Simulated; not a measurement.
Values are calculated unless marked as measured or tabulated.
Bk II, 96 electrons, occupied as [Rn] 5f9 7s1 (the NIST ground configuration). Level of theory: scalar-relativistic Kohn-Sham, LDA (Slater exchange, Perdew-Wang correlation), spin-polarised, spherical densities, finite nucleus; open shells are filled with parallel spins first (spin-orbit coupling, left out, can overturn this in heavy ions); Fermi nuclear charge, rms radius 5.82 fm (estimated from 0.836 A^(1/3) + 0.57 fm) (a radial shooting solver on a logarithmic mesh with Libxc functionals).

Radial electron density D(r) = 4 pi r^2 rho(r):

r (bohr)  D(r) (e/bohr)  spin D(r)
0.001338          41.34   0.000921
0.001571          49.55    0.00109
0.001843          58.89    0.00127
0.002163          69.33    0.00146
0.002538          80.71    0.00165
0.002979          92.74    0.00182
0.003496          105.0    0.00197
0.004102          116.8    0.00205
0.004775          126.8    0.00204
0.005604          135.3    0.00192
0.006576          140.8    0.00166
0.007717          142.6    0.00126
0.009056          140.7   0.000739
0.01063           135.8   0.000174
0.01247           129.7  -0.000313
0.01464           125.1  -0.000558
0.01718           125.2  -0.000405
0.01999           132.0   0.000173
0.02346           146.6    0.00112
0.02754           166.0    0.00202
0.03231           184.1    0.00231
0.03792           193.5    0.00163
0.0445            189.3   0.000611
0.05222           174.2    0.00206
0.06128           158.2     0.0121
0.07191           154.0     0.0408
0.08372           165.0     0.0984
0.09825           182.6      0.208
0.1153            187.4      0.385
0.1353            168.6      0.635
0.1588            137.6      0.931
0.1863            119.4       1.19
0.2187            125.2       1.26
0.2566            138.0       1.04
0.3011            131.8      0.570
0.3505            104.0      0.124
0.4114            70.53     0.0334
0.4827            51.64      0.615
0.5665            47.22       1.84
0.6648            44.99       3.33
0.7801            38.02       4.50
0.9155            28.73       4.92
1.074             21.19       4.51
1.261             16.04       3.53
1.468             12.13       2.45
1.722             8.327       1.50
2.021             5.077      0.910
2.372             2.780      0.642
2.784             1.449      0.536
3.267            0.7767      0.453
3.833            0.4333      0.337
4.498            0.2297      0.205
5.279            0.1032     0.0972
6.146           0.03838     0.0369
7.212           0.01006    0.00978
8.463          0.001856    0.00181
9.932         0.0002296   0.000224

D(r) has 4 maxima, at r = 0.00772, 0.0392, 0.111, 0.269 bohr, and minima at 0.0159, 0.0691, 0.192 bohr, inside which lie 1.82, 10.75, 30.16 electrons.

The calculation behind this took 4.4 s of wall time on one thread (processor not recorded).
